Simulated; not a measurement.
U35+, configuration [Kr] 4d10 4f11. Method: Dirac Kohn-Sham, LDA (Slater exchange, Perdew-Zunger correlation), spin-unpolarised, spherical densities, finite nucleus; open shells are shared between the two j in proportion to 2j + 1; Fermi nuclear charge, rms radius 5.8571 fm; computed with a radial shooting solver on a logarithmic mesh with Libxc functionals.

Spin-orbit splittings of the eigenvalues, e(l+1/2) - e(l-1/2), with zeta = 2 splitting/(2l+1) and mean radii in bohr:

shell  occ.  splitting (eV)  zeta (eV)  <r> j=l-1/2  <r> j=l+1/2
2p        6            3826       2551      0.04576      0.05598
3p        6           886.1      590.8       0.1379       0.1562
3d       10           180.5      72.20       0.1346       0.1399
4p        6           244.7      163.2       0.3111       0.3442
4d       10           46.73      18.69       0.3370       0.3464
4f       11           13.03      3.722       0.3252       0.3294
5p        0           85.50      57.00       0.5946       0.6401
5d        0           16.70      6.681       0.6565       0.6686
5f        0           4.662      1.332       0.6866       0.6914

The calculation behind this took 0.12 s of wall time on one thread (processor not recorded).
